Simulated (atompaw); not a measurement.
Pseudopotential generation for phosphorus: PAW (atompaw), PBEsol, non-relativistic.

P (Z = 15), PAW, made with atompaw 4.2.0.5 (PBEsol, non-relativistic). Core [Ne], reference 3s1 3p4. Waves: 3s (bound): rc 1.70 bohr; 3s channel at 1.35 Ry: rc 1.70 bohr; 3p (bound): rc 1.70 bohr; 3p channel at -0.1 Ry: rc 1.30 bohr. Local part: bessel scheme, radius 1.60 bohr. Core correction: smooth core density matched at 1.00 bohr. Augmentation charge: sinc compensation charge, radius 1.50 bohr; PAW radius 1.70 bohr; waves and projectors: custom polynom2 7 10 vanderbiltortho.

Problem. Does the generator finish with these settings?

Solution. Yes, a potential is produced.

Problem. Estimate the cutoffs (Ry, on a coarse ladder) from which the occupation-weighted sum of valence levels, in a spherical-Bessel basis at the reference potential, stays within 10 and 1 mRy of its value at 400 Ry.

Solution. 12 Ry and 18 Ry.

Problem. What does a ghost test show?

Solution. No extra level below or beside the all-electron valence levels (s, p, d, f tested).

Problem. Is the overlap operator S = 1 + Σ q|β⟩⟨β| positive definite (Bessel basis up to 400 Ry)?

Solution. Yes: its lowest eigenvalue is 0.33 (s channel).

Time and hardware: the atompaw run behind this needed 0.74 s (wall time) on one thread (processor not recorded).
